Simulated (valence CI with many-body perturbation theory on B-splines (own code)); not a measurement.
# E1 line list for Ra LXXXI

Calculated by relativistic CI+MBPT: six valence electrons over a frozen Dirac-Fock core [He], radial functions for each j: 9 s, 9 p, 8 d, 6 f, 3 g, 1 h, with the one-electron correlation potential Σ1 (screened to all orders), the two-electron term Σ2, the three-electron term Σ3, Breit, model QED; selected single and double excitations, second order for the rest, scaled by the run's own slope (own B-spline code, finite nucleus).

The last digits are not significant, and no measured levels were compared; by estimate large intervals hold to a few tenths of a per cent, small ones and those within an open d or f shell to about a per cent. Among the levels kept, up to 1900 cm⁻¹ of a level comes from second order outside the variational space, and about a tenth of that is noise between levels of different J, which matters for small intervals.

Lines 151 to 200 of 229 in falling wavelength, among levels below 130900 × 10³ cm⁻¹, chosen from the strongest by gf and those to the six lowest levels. Wavelengths and rates use the calculated energies. Electric multipoles are in the length gauge with retardation, E1 and E2 with the static RPA response of the core. Weak lines are less certain than strong ones. Lines between different terms over intervals too small for the method are left out, as are lines whose strength nearly cancels. The highest levels of a list are the least certain.

Levels are named by their leading jj configuration (3d3/2^4 stands for four electrons in 3d with j = 3/2), which in mixed levels can hold well under half, so a name can repeat and another be missing. Letters in brackets count levels of one name in rising energy.

| λ vac (nm) | Upper | Lower | A (s⁻¹) | S (a.u.) |
| --- | --- | --- | --- | --- |
| 0.1295 | (2s^2 2p1/2^2 2p3/2 3p3/2) J=3 | (2s 2p1/2^2 2p3/2^3) J=2 | 4.38e+10 | 3.29e-07 |
| 0.1295 | (2s^2 2p1/2^2 2p3/2 3p3/2) J=1 | (2s 2p1/2^2 2p3/2^3) J=2 | 1.21e+11 | 3.88e-07 |
| 0.1290 | (2s^2 2p1/2^2 2p3/2 3p3/2) J=2 | (2s 2p1/2^2 2p3/2^3) J=2 | 6.36e+10 | 3.37e-07 |
| 0.1211 | (2s^2 2p1/2^2 2p3/2 3d3/2) J=2 | (2s^2 2p1/2 2p3/2^3) J=2 | 1.64e+10 | 7.17e-08 |
| 0.1209 | (2s^2 2p1/2^2 2p3/2 3d3/2) J=3 | (2s^2 2p1/2 2p3/2^3) J=2 | 3.14e+09 | 1.92e-08 |
| 0.1209 | (2s^2 2p1/2^2 2p3/2 3d3/2) J=1 | (2s^2 2p1/2 2p3/2^3) J=2 | 4.48e+10 | 1.17e-07 |
| 0.1208 | (2s^2 2p1/2^2 2p3/2 3d3/2) J=2 | (2s^2 2p1/2 2p3/2^3) J=1 | 6.52e+10 | 2.84e-07 |
| 0.1207 | (2s^2 2p1/2^2 2p3/2 3d3/2) J=1 | (2s^2 2p1/2 2p3/2^3) J=1 | 1.67e+09 | 4.34e-09 |
| 0.1206 | (2s^2 2p1/2^2 2p3/2 3d3/2) J=0 | (2s^2 2p1/2 2p3/2^3) J=1 | 3.05e+10 | 2.64e-08 |
| 0.1184 | (2s^2 2p1/2^2 2p3/2 3d5/2) J=2 | (2s^2 2p1/2 2p3/2^3) J=2 | 3.67e+09 | 1.50e-08 |
| 0.1182 | (2s^2 2p1/2^2 2p3/2 3d5/2) J=2 | (2s^2 2p1/2 2p3/2^3) J=1 | 6.24e+08 | 2.54e-09 |
| 0.1182 | (2s^2 2p1/2^2 2p3/2 3d5/2) J=3 | (2s^2 2p1/2 2p3/2^3) J=2 | 4.46e+09 | 2.54e-08 |
| 0.1180 | (2s^2 2p1/2^2 2p3/2 3d5/2) J=1 | (2s^2 2p1/2 2p3/2^3) J=2 | 3.94e+09 | 9.58e-09 |
| 0.1178 | (2s^2 2p1/2^2 2p3/2 3d5/2) J=1 | (2s^2 2p1/2 2p3/2^3) J=1 | 9.58e+09 | 2.32e-08 |
| 0.1059 | (2s^2 2p1/2 2p3/2^2 3p1/2) J=1 [a] | (2s 2p1/2^2 2p3/2^3) J=1 | 2.22e+11 | 3.92e-07 |
| 0.1059 | (2s^2 2p1/2 2p3/2^2 3p1/2) J=2 [a] | (2s 2p1/2^2 2p3/2^3) J=1 | 9.47e+09 | 2.77e-08 |
| 0.1052 | (2s^2 2p1/2 2p3/2^2 3p1/2) J=2 [b] | (2s 2p1/2^2 2p3/2^3) J=1 | 1.14e+12 | 3.27e-06 |
| 0.1051 | (2s^2 2p1/2 2p3/2^2 3p1/2) J=1 [b] | (2s 2p1/2^2 2p3/2^3) J=1 | 1.01e+11 | 1.73e-07 |
| 0.1050 | (2s^2 2p1/2 2p3/2^2 3p1/2) J=1 [a] | (2s 2p1/2^2 2p3/2^3) J=2 | 3.79e+09 | 6.48e-09 |
| 0.1049 | (2s^2 2p1/2 2p3/2^2 3p1/2) J=2 [a] | (2s 2p1/2^2 2p3/2^3) J=2 | 1.08e+11 | 3.08e-07 |
| 0.1048 | (2s^2 2p1/2 2p3/2^2 3p1/2) J=3 | (2s 2p1/2^2 2p3/2^3) J=2 | 1.50e+11 | 5.95e-07 |
| 0.1045 | (2s^2 2p1/2 2p3/2^2 3p1/2) J=0 | (2s 2p1/2^2 2p3/2^3) J=1 | 2.06e+12 | 1.16e-06 |
| 0.1043 | (2s^2 2p1/2 2p3/2^2 3p1/2) J=2 [b] | (2s 2p1/2^2 2p3/2^3) J=2 | 1.91e+12 | 5.33e-06 |
| 0.1041 | (2s^2 2p1/2 2p3/2^2 3p1/2) J=1 [b] | (2s 2p1/2^2 2p3/2^3) J=2 | 9.79e+10 | 1.64e-07 |
| 0.1029 | (2s 2p1/2^2 2p3/2^2 3s) J=2 [a] | (2s 2p1/2^2 2p3/2^3) J=1 | 5.51e+13 | 1.48e-04 |
| 0.1023 | (2s 2p1/2^2 2p3/2^2 3s) J=3 | (2s 2p1/2^2 2p3/2^3) J=2 | 9.35e+13 | 3.46e-04 |
| 0.1021 | (2s^2 2p1/2^2 2p3/2 3s) J=1 | (2s^2 2p1/2^2 2p3/2^2) J=0 | 1.88e+14 | 2.96e-04 |
| 0.1020 | (2s 2p1/2^2 2p3/2^2 3s) J=1 [a] | (2s 2p1/2^2 2p3/2^3) J=1 | 5.33e+13 | 8.38e-05 |
| 0.1020 | (2s 2p1/2^2 2p3/2^2 3s) J=2 [a] | (2s 2p1/2^2 2p3/2^3) J=2 | 5.04e+14 | 1.32e-03 |
| 0.1019 | (2s 2p1/2^2 2p3/2^2 3s) J=1 [b] | (2s 2p1/2^2 2p3/2^3) J=1 | 4.67e+14 | 7.32e-04 |
| 0.1019 | (2s 2p1/2^2 2p3/2^2 3s) J=2 [b] | (2s 2p1/2^2 2p3/2^3) J=1 | 8.21e+13 | 2.14e-04 |
| 0.1018 | (2s^2 2p1/2 2p3/2^2 3s) J=2 [a] | (2s^2 2p1/2 2p3/2^3) J=2 | 2.24e+13 | 5.82e-05 |
| 0.1017 | (2s^2 2p1/2 2p3/2^2 3s) J=1 [a] | (2s^2 2p1/2 2p3/2^3) J=2 | 9.55e+13 | 1.49e-04 |
| 0.1017 | (2s^2 2p1/2 2p3/2^2 3s) J=2 [a] | (2s^2 2p1/2 2p3/2^3) J=1 | 7.64e+13 | 1.98e-04 |
| 0.1016 | (2s^2 2p1/2 2p3/2^2 3s) J=3 | (2s^2 2p1/2 2p3/2^3) J=2 | 9.50e+13 | 3.45e-04 |
| 0.1016 | (2s 2p1/2^2 2p3/2^2 3s) J=0 | (2s 2p1/2^2 2p3/2^3) J=1 | 2.74e+14 | 1.42e-04 |
| 0.1016 | (2s^2 2p1/2^2 2p3/2 3s) J=2 | (2s^2 2p1/2^2 2p3/2^2) J=2 | 2.81e+14 | 7.25e-04 |
| 0.1016 | (2s^2 2p1/2 2p3/2^2 3s) J=1 [a] | (2s^2 2p1/2 2p3/2^3) J=1 | 4.74e+14 | 7.36e-04 |
| 0.1015 | (2s^2 2p1/2 2p3/2^2 3s) J=2 [b] | (2s^2 2p1/2 2p3/2^3) J=2 | 5.01e+14 | 1.30e-03 |
| 0.1015 | (2s^2 2p1/2^2 2p3/2 3s) J=1 | (2s^2 2p1/2^2 2p3/2^2) J=2 | 4.65e+14 | 7.19e-04 |
| 0.1014 | (2s^2 2p1/2 2p3/2^2 3s) J=2 [b] | (2s^2 2p1/2 2p3/2^3) J=1 | 6.80e+13 | 1.75e-04 |
| 0.1011 | (2s 2p1/2^2 2p3/2^2 3s) J=1 [a] | (2s 2p1/2^2 2p3/2^3) J=2 | 2.32e+14 | 3.55e-04 |
| 0.1010 | (2s 2p1/2^2 2p3/2^2 3s) J=1 [b] | (2s 2p1/2^2 2p3/2^3) J=2 | 1.10e+14 | 1.69e-04 |
| 0.1010 | (2s^2 2p1/2 2p3/2^2 3s) J=1 [b] | (2s^2 2p1/2 2p3/2^3) J=2 | 2.37e+14 | 3.61e-04 |
| 0.1010 | (2s 2p1/2^2 2p3/2^2 3s) J=2 [b] | (2s 2p1/2^2 2p3/2^3) J=2 | 1.50e+13 | 3.80e-05 |
| 0.1009 | (2s^2 2p1/2 2p3/2^2 3s) J=0 | (2s^2 2p1/2 2p3/2^3) J=1 | 2.87e+14 | 1.45e-04 |
| 0.1008 | (2s^2 2p1/2 2p3/2^2 3s) J=1 [b] | (2s^2 2p1/2 2p3/2^3) J=1 | 4.71e+13 | 7.15e-05 |
| 0.09676 | (2s 2p1/2^2 2p3/2^2 3p1/2) J=3 | (2s^2 2p1/2 2p3/2^3) J=2 | 6.24e+10 | 1.95e-07 |
| 0.09676 | (2s 2p1/2^2 2p3/2^2 3p1/2) J=2 [a] | (2s^2 2p1/2 2p3/2^3) J=2 | 1.49e+11 | 3.33e-07 |
| 0.09663 | (2s 2p1/2^2 2p3/2^2 3p1/2) J=2 [a] | (2s^2 2p1/2 2p3/2^3) J=1 | 4.03e+11 | 8.98e-07 |

Time and hardware: the run behind this needed 4.8 min on one thread of Intel Xeon at 2.3 GHz. The host was shared with other jobs, which can slow a run.
